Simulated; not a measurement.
Values are calculated unless marked as measured or tabulated.
Species: Ac I. Configuration: [Rn] 6d1 7s2 (the NIST ground configuration). Level of theory: Dirac Kohn-Sham, PBEsol, spin-unpolarised, spherical densities, finite nucleus; open shells fill j = l - 1/2 first; Fermi nuclear charge, rms radius 5.6697 fm (a radial shooting solver on a logarithmic mesh with Libxc functionals).

Radial electron density D(r) = 4 pi r^2 rho(r):

| r (bohr) | D(r) (e/bohr) |
|---|---|
| 0.003305 | 78.97 |
| 0.004552 | 103.0 |
| 0.006268 | 124.1 |
| 0.008633 | 135.2 |
| 0.01189 | 132.0 |
| 0.01637 | 121.4 |
| 0.02255 | 123.0 |
| 0.0313 | 149.2 |
| 0.0431 | 170.7 |
| 0.05936 | 153.7 |
| 0.08174 | 137.7 |
| 0.1126 | 161.6 |
| 0.155 | 142.5 |
| 0.2135 | 99.05 |
| 0.294 | 115.5 |
| 0.4081 | 85.39 |
| 0.562 | 42.08 |
| 0.774 | 32.23 |
| 1.066 | 17.91 |
| 1.468 | 9.311 |
| 2.021 | 5.265 |
| 2.784 | 2.164 |
| 3.834 | 1.026 |
| 5.322 | 0.4455 |
| 7.329 | 0.09184 |
| 10.09 | 0.007218 |
| 13.9 | 0.0001703 |

D(r) has 4 maxima, at r = 0.00935, 0.0441, 0.123, 0.308 bohr, and minima at 0.0189, 0.0779, 0.220 bohr, inside which lie 2.05, 10.93, 30.19 electrons.

The calculation behind this took 0.25 s (wall time) on one thread (processor not recorded).
